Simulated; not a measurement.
Consider the formal exchange of groups at the Si–B bond: `BB[SiH2]O` + `NC[SiH3]` → `NC([SiH3])[SiH2]O` + `BB`.

Calculated with an electronic-structure code (gas phase, PBE0-D4/def2-TZVP geometries, no zero-point term in ΔE). CBS: MP2 limit from def2 TZ/QZ plus the TZ coupled-cluster correction, frozen cores. Functionals use def2-TZVPP. One conformer a species, not always the lowest. Close contacts that the SMILES don't draw, and that count in the energies: H···B 1.34 Å in `BB[SiH2]O`.

| level | ΔE (kJ/mol) |
| --- | --- |
| ωB97M-V | 7.0 |
| HF/def2-TZVPP | -69.5 |
| HF/CBS(def2) | -68.8 |
| MP2/CBS(def2) | 18.9 |

(1) What does CCSD(T)/CBS give? (Estimate.)

Largest T1 diagnostic among the species: 0.012.

Answers

(1) The calculation gave: +10.6 kJ/mol. The listed levels differ from it by -3.6, -80.1, -79.4, 8.3 kJ/mol.

From PBE to PBE0 (25 % exact exchange), in def2-TZVPP and without D4, ΔE moves by −11.8 kJ/mol. The D4 term adds −5.4 kJ/mol with B3LYP and −3.3 kJ/mol with PBE0; it sums over pairs of atoms, weighted by their polarisabilities, and B3LYP, whose exchange is more repulsive, gets the larger term. In def2-TZVPP, CCSD(T) changes the Hartree–Fock value by +75.5 kJ/mol (the triples alone add +12.1 kJ/mol) and MP2 changes it by +83.7 kJ/mol.

B3LYP here is the variant with VWN-RPA as its local correlation; programs differ in this.

CCSD(T)/CBS has its own doubt, a few kJ/mol and more with outer-core shells, so smaller differences from it don't rank the levels.

Wall-clock times of runs on species here (6 to 14 atoms): PBE0-D4/def2-TZVPP single point (4 runs), 0.75 to 4.9 s each on 2 to 4 threads; wB97M-V/def2-TZVPP single point (4 runs), 3 to 18 s each on 2 to 4 threads; PBE0-D4/def2-TZVP relaxation (4 runs), 2.6 to 41 s each on 2 to 4 threads; PBE0-D4/def2-TZVP vibrational analysis (3 runs), 17 s to 1.9 min each on 2 threads. They ran on Arm Neoverse V1 or Arm Neoverse V2. The hosts were shared, and the program was a development build.
